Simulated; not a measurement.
Species: Rg I. Configuration: [Rn] 5f14 6d10 7s1 (a chosen configuration; the ground configuration is not known).

Calculated with a radial shooting solver on a logarithmic mesh with Libxc functionals: scalar-relativistic Kohn-Sham, r2SCAN, spin-unpolarised, spherical densities, finite nucleus; meta-GGA in the generalised Kohn-Sham scheme; Fermi nuclear charge, rms radius 6.05 fm (estimated from 0.836 A^(1/3) + 0.57 fm).

Energy parts (hartree):
part                        energy
total                  -45787.0643
kinetic                 60120.1094
electron-nucleus      -121611.9455
Hartree                 16375.1941
exchange-correlation     -670.4223

Orbitals (lengths in bohr, moments of r in powers of bohr; r(max) is where P^2 peaks):
| orbital | occ. | eigenvalue (hartree) | r(max) | <1/r> |
|---|---|---|---|---|
| 1s | 2 | -6896.643 | 0.005400 | 182.8 |
| 2s | 2 | -1399.065 | 0.03491 | 43.18 |
| 2p | 6 | -1058.002 | 0.03223 | 30.99 |
| 3s | 2 | -374.4828 | 0.1009 | 15.42 |
| 3p | 6 | -283.1759 | 0.1092 | 12.13 |
| 3d | 10 | -226.4816 | 0.09054 | 10.92 |
| 4s | 2 | -106.5057 | 0.2238 | 6.737 |
| 4p | 6 | -76.90007 | 0.2496 | 5.512 |
| 4d | 10 | -55.22965 | 0.2524 | 4.929 |
| 4f | 14 | -34.98378 | 0.2133 | 4.565 |
| 5s | 2 | -27.18307 | 0.4478 | 3.167 |
| 5p | 6 | -17.44035 | 0.5113 | 2.604 |
| 5d | 10 | -9.57851 | 0.5623 | 2.225 |
| 5f | 14 | -2.35202 | 0.6248 | 1.780 |
| 6s | 2 | -4.68562 | 0.8935 | 1.432 |
| 6p | 6 | -2.11003 | 1.086 | 1.092 |
| 6d | 10 | -0.24064 | 1.441 | 0.7073 |
| 7s | 1 | -0.31128 | 2.153 | 0.5000 |

The highest occupied level is 6d at -6.548 eV. The electron density at the nucleus is 3.695e+07 e/bohr^3 (large components only). Summed over all electrons, <r^2> = 77.60 bohr^2, which gives a Langevin (diamagnetic) susceptibility term of -61.5 x 10^-6 cm^3/mol. The density falls to 0.001 e/bohr^3 at r = 4.32 bohr.

Run time: the run behind this needed 0.22 s of wall time on one thread of Arm Neoverse N1. The host was shared with other jobs.
